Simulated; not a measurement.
Results of a calculation; reference values are marked as such.
Problem. The curium ion Cm6+, configuration [Rn] 5f4. Level of theory: scalar-relativistic Kohn-Sham, PBE, spin-unpolarised, spherical densities, point nucleus (a radial shooting solver on a logarithmic mesh with Libxc functionals). Some entries of the table are withheld. Estimate them.

orbital  occ.  eigenvalue (Ry)  <r> (bohr)  <1/r> (bohr^-1)
1s          2        -9486.137     0.01278            133.4
2s          2        -1808.110     0.05363            31.43
2p          6        -1477.686     0.05065            25.51
3s          2        -467.4267      0.1385            11.53
3p          6        -376.7223      0.1439            9.879
3d         10        -303.6516      0.1312            9.117
4s          2        -126.6634      0.2986            5.041
4p          6        -97.11026      0.3237            4.377
4d         10        -69.31783      0.3350            3.953
4f         14        -40.52193      0.3273            3.615
5s          2              (1)      0.6115            2.311
5p          6        -24.02385      0.6893            1.983
5d         10        -14.64764      0.7946            1.671
6s          2              (2)         (3)            1.039
6p          6         -6.83379       1.517           0.8577
5f          4              (4)       1.068            1.213

Solution. 
(1) 5s eigenvalue (Ry): -33.39089
(2) 6s eigenvalue (Ry): -9.36270
(3) 6s <r> (bohr): 1.281
(4) 5f eigenvalue (Ry): -5.93062

Cost: the run behind this took 0.23 s of wall time on one thread (processor not recorded).
